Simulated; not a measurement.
Values are calculated unless marked as measured or tabulated.
Correlation energies from several functionals, in hartree. Species: Fr+ [Rn]; N [He] 2s2 2p3; Si4+ [Ne]. Code: a radial shooting solver on a logarithmic mesh with Libxc functionals. Model: non-relativistic Kohn-Sham, PBE, spin-polarised, spherical densities, point nucleus. Every spin shell is full or empty, so the densities are truly spherical. Functionals are evaluated on that one density, not self-consistently.

functional      Fr+         N      Si4+
PW92        -9.0607  -0.42616  -0.87683
VWN5        -9.0965  -0.42858  -0.88135
PZ          -9.0714  -0.42060  -0.87417
Wigner      -4.6569  -0.26713  -0.53533
Chachiyo    -8.9643  -0.41254  -0.86204
PBE         -5.3616  -0.17861  -0.38983
PBEsol      -5.9942  -0.21466  -0.45982
LYP         -4.6951  -0.19242  -0.42900
P86         -6.0242  -0.19573  -0.44425
AM05        -8.5491  -0.37988  -0.79173
OP (B88)    -4.6090  -0.19313  -0.43401
TPSS        -5.3592  -0.18346  -0.39323
revTPSS     -5.4037  -0.19172  -0.40204
r2SCAN      -5.4028  -0.18149  -0.38205
B95         -6.6693  -0.19051  -0.46968

Cost: 3 timed runs behind this took 0.16 to 0.45 s of wall time each, on one thread (processor not recorded).
